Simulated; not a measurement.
Po I, 84 electrons, occupied as [Xe] 4f14 5d10 6s1.5 6p4.5 (fractional occupations, a model configuration). Method: scalar-relativistic Kohn-Sham, PBE, spin-unpolarised, spherical densities, point nucleus; computed with a radial shooting solver on a logarithmic mesh with Libxc functionals.

Radial electron density D(r) = 4 pi r^2 rho(r):

r (bohr)  D(r) (e/bohr)
0.001743          29.68
0.002029          35.93
0.002362          43.14
0.00275           51.32
0.003227          60.90
0.003757          70.73
0.004373          80.96
0.005091          91.12
0.005927          100.6
0.0069            108.7
0.008033          114.7
0.009427          117.9
0.01097           117.9
0.01278           115.0
0.01487           110.5
0.01731           106.2
0.02016           104.5
0.02347           107.7
0.02754           117.6
0.03206           131.9
0.03732           147.3
0.04345           158.3
0.05058           159.9
0.05888           151.4
0.06855           137.4
0.08044           126.7
0.09365           128.2
0.109             139.7
0.1269            150.4
0.1478            147.1
0.172             126.6
0.2002            100.9
0.235             86.94
0.2736            91.81
0.3185            101.8
0.3708            100.1
0.4316            82.33
0.5025            58.24
0.585             40.07
0.6865            31.33
0.7991            28.19
0.9303            24.62
1.083             19.16
1.261             13.36
1.468             8.857
1.709             6.055
2.005             4.372
2.334             3.310
2.718             2.411
3.164             1.606
3.683            0.9481
4.288            0.4878
4.992            0.2162
5.858           0.07663
6.819           0.02332
7.939          0.005590
9.242          0.001020

D(r) has 4 maxima, at r = 0.0101, 0.0478, 0.133, 0.340 bohr, and minima at 0.0198, 0.0851, 0.241 bohr, inside which lie 1.86, 10.92, 30.03 electrons.

Cost: the run behind this needed 0.15 s of wall time on one thread (processor not recorded).
